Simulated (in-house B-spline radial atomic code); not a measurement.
Atomic self-consistent-field run: Se⁴⁺. Method: scalar-relativistic (X2C) SCAN, spin-polarised, spherical fractional occupations, Fermi nucleus of rms radius 4.14 fm. Calculated with a radial B-spline atomic code at the basis-set limit.

Command:
```bash
python run_scf.py task.json out
```
Settings (nuclear radius in fm, mass in u):
```
Z                34
configuration    [Ar] 3d10 4s2
hamiltonian      x2c
method           scan,scan
spin_polarised   True
nucleus          fermi
rms_radius       4.14
atomic_mass      79.91652
speed_of_light   137.035999084
```

Output (hartree, bohr):
```
 radial grid: 68 intervals, B-splines of order 8, outer radius 22.1277 bohr

 iter        energy (Eh)    residual
    1       -2426.193961    8.90e-02
    2       -2426.198226    2.56e-03
    3       -2426.198351    7.16e-04
    4       -2426.198352    3.72e-04
    5       -2426.198353    4.03e-05
    6       -2426.198353    1.02e-05
    7       -2426.198353    2.11e-06
    8       -2426.198353    1.32e-06
    9       -2426.198353    2.31e-07

 total energy                     -2426.19835
 kinetic                            2484.2087
 electron-nucleus                  -5801.3217
 Hartree                             978.2456
 exchange-correlation                -87.3309

 orbital      occ     eigenvalue          <r>       <r^2>       <1/r>       r_max
 1s up      1.000      -462.1980    0.0436845  0.00258166      35.323     0.02833
 1s down    1.000      -462.1980    0.0436845  0.00258166      35.323     0.02833
 2s up      1.000       -61.4387     0.195394   0.0451061      7.7791      0.1642
 2s down    1.000       -61.4387     0.195394   0.0451061      7.7791      0.1642
 2p up      3.000       -54.1886     0.170984   0.0358152     7.48792      0.1316
 2p down    3.000       -54.1886     0.170984   0.0358152     7.48792      0.1316
 3s up      1.000        -9.9546     0.572255    0.376858     2.51709      0.5017
 3s down    1.000        -9.9546     0.572255    0.376858     2.51709      0.5017
 3p up      3.000        -7.6541     0.587727    0.404832     2.34355      0.5003
 3p down    3.000        -7.6541     0.587727    0.404832     2.34355      0.5003
 3d up      5.000        -3.8747     0.623101    0.482102     2.04386      0.4537
 3d down    5.000        -3.8747     0.623101    0.482102     2.04386      0.4537
 4s up      1.000        -2.2845      1.58918     2.84472    0.836349       1.421
 4s down    1.000        -2.2845      1.58918     2.84472    0.836349       1.421
```


One-electron X2C: radii and densities carry no picture-change correction, so inner-shell <1/r> comes out high (for 1s by about 2 % at Z = 33, 5 % at 54, 10 % at 75, 30 % at 118) and <r> low.

Cost: the calculation behind this needed 0.3 s (wall time) on one thread (processor not recorded).
